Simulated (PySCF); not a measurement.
## Finite-field polarisability of Ge²⁺ (germanium, charge +2)

[Ar] 3d10 4s2, closed-shell 1S. Computed with PySCF 2.14 in aug-cc-pwCVDZ-PP with ECP10MDF, with a scalar-relativistic core potential. Frozen: 3s2 3p6 3d10. Energy changes in a uniform field (μhartree):

```tsv
axis	F (au)	HF	MP2	CCSD	CCSD(T)
x	0.0041	-100.290	-96.739	-95.203	-95.203
x	0.0082	-401.183	-386.982	-380.836	-380.836
```

Task: Derive α along x at CCSD(T) from the two fields.

Result: With ΔE = −αF²/2 − γF⁴/24, α = −(16 ΔE(F) − ΔE(2F))/(6F²) = 11.33 bohr³.

Task: And the mean polarisability at each level?

Result: HF 11.93, MP2 11.51, CCSD 11.33, CCSD(T) 11.33 bohr³.

A double-zeta set is small for polarisabilities.
